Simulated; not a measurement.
A set of 12 reactions (ligand exchange), with CCSD(T)/CBS values in kJ/mol:

```
                                                                                     reaction      ΔE
                                               `[PH2][GaH2]` + `C[SeH]` → `C[Se][GaH2]` + PH₃   -67.7
                             `N=[CH][GaH][NH2]` + `O[SiH2]O` → `[NH2][GaH][O][SiH2]O` + `C=N`   -97.4
                                             `[BH2][GeH2][BH]N` + HCl → `BCl` + `N[BH][GeH3]`  -101.2
                         `N[C@H]1O[Si@@H]1[SiH3]` + `CC(C)S` → `CC(C)S[SiH3]` + `NC1O[SiH2]1`   -53.0
`N[SiH]([SiH3])O[SiH3]` + `[OH][In]([SH])[Br]` → `[SiH3][O][In]([SH])[Br]` + `N[SiH2]O[SiH3]`  -109.6
                        `[F][GeH2][GaH2]` + `N=C[SiH3]` → `[F][GeH2]/[N]=C/[SiH3]` + `[GaH3]`    18.5
               `CC1([SiH3])BC1` + `[OH][GeH]([F])[SH]` → `[OH][GeH]([F])[S][SiH3]` + `CC1BC1`   -47.5
                                                   `P[TeH]` + `N[AsH2]` → `N[AsH][TeH]` + PH₃   -34.8
                           `[GeH3][Te][GeH3]` + `NB(O)Cl` → `NB(Cl)[O][GeH3]` + `[GeH3][TeH]`    54.6
                              `[BH2][GeH2][BH]N` + `OCO[SiH3]` → `BOCO[SiH3]` + `N[BH][GeH3]`  -153.4
                      `[CH3][Al]([F])[NH][SiH3]` + CH₃NH₂ → `C[NH][Al]([CH3])[F]` + `N[SiH3]`    15.4
                                                            `CBCF` + `BNC` → `BN(C)BC` + `CF`   -94.6
```

Calculated with an electronic-structure code (gas phase, PBE0-D4/def2-TZVP geometries, no zero-point term in ΔE). CBS: MP2 limit from def2 TZ/QZ plus the TZ coupled-cluster correction, frozen cores. This one scheme is used for every species. DFT in def2-TZVPP. B3LYP here is the variant with VWN-RPA as its local correlation; programs differ in this. def2 core potentials past Kr. For As, Br, Ga, Ge, In, Se, Te outer-core shells are correlated without core-valence functions, which leaves a few kJ/mol of doubt a bond. Scalar relativity is left out up to krypton. Each species was taken in one conformer, which may not be the lowest.

Task: Give the mean, mean absolute and largest difference (level minus CCSD(T)/CBS, kJ/mol) for: r2SCAN-D4, ωB97X-V, B2PLYP, PBE, r2SCAN, PBE0, B3LYP, HF/def2-TZVPP, CCSD/def2-TZVPP, HF/def2-QZVPP, MP2/def2-QZVPP, HF/CBS(def2), MP2/CBS(def2), CCSD/CBS(def2). (An estimate is asked.)

Result: the program gave:
```json
{"level": "r2SCAN-D4", "mean": "1.1", "mean absolute": "3.5", "largest": "11.1"}
{"level": "ωB97X-V", "mean": "-0.3", "mean absolute": "4.1", "largest": "7.3"}
{"level": "B2PLYP", "mean": "-2.3", "mean absolute": "3.6", "largest": "-8.9"}
{"level": "PBE", "mean": "7.9", "mean absolute": "9.6", "largest": "31.2"}
{"level": "r2SCAN", "mean": "1.4", "mean absolute": "3.7", "largest": "10.9"}
{"level": "PBE0", "mean": "5.5", "mean absolute": "6.9", "largest": "19.6"}
{"level": "B3LYP", "mean": "0.4", "mean absolute": "5.3", "largest": "12.6"}
{"level": "HF/def2-TZVPP", "mean": "-8.4", "mean absolute": "9.6", "largest": "-31.0"}
{"level": "CCSD/def2-TZVPP", "mean": "-1.3", "mean absolute": "3.0", "largest": "-9.6"}
{"level": "HF/def2-QZVPP", "mean": "-9.0", "mean absolute": "10.3", "largest": "-33.8"}
{"level": "MP2/def2-QZVPP", "mean": "-3.6", "mean absolute": "4.4", "largest": "-9.5"}
{"level": "HF/CBS(def2)", "mean": "-9.1", "mean absolute": "10.4", "largest": "-34.2"}
{"level": "MP2/CBS(def2)", "mean": "-3.0", "mean absolute": "4.4", "largest": "-10.6"}
{"level": "CCSD/CBS(def2)", "mean": "-0.2", "mean absolute": "1.2", "largest": "-4.3"}
```

The largest T1 diagnostic in the set is 0.015, for `N[C@H]1O[Si@@H]1[SiH3]` (customary mark 0.02).

CCSD(T)/CBS is a level of theory with its own doubt, and the functionals carry their triple-zeta basis error, so these figures describe this set and don't rank the functionals.

Wall-clock times of runs on species here (2 to 15 atoms): PBE0-D4/def2-TZVPP single point (45 runs), 0.2 to 8.5 s each on 2 to 4 threads, plus one NVIDIA H100 GPU for 2 of the runs; r2SCAN-D4/def2-TZVPP single point (45 runs), 0.6 to 10 s each on 2 to 4 threads, plus one NVIDIA H100 GPU for 2 of the runs; CCSD(T)/def2-QZVPP single point (10 runs), 0.95 to 49 s each on 2 to 4 threads, plus one NVIDIA H100 GPU for 3 of the runs; MP2/def2-QZVPP single point (35 runs), 4 to 48 s each on 2 to 4 threads, plus one NVIDIA H100 GPU for 3 of the runs; CCSD(T)/def2-TZVPP single point (45 runs), 0.25 s to 6.5 min each on 2 to 4 threads, plus one NVIDIA H100 GPU for 6 of the runs; PBE0-D4/def2-TZVP vibrational analysis (35 runs), 1.5 s to 4 min each on 2 to 4 threads, plus one NVIDIA H100 GPU for one of the runs. They ran on various AMD EPYC, Arm Neoverse and Intel Xeon processors (where recorded). Some hosts and some GPUs were shared, so the times are rough. The program was a development build.
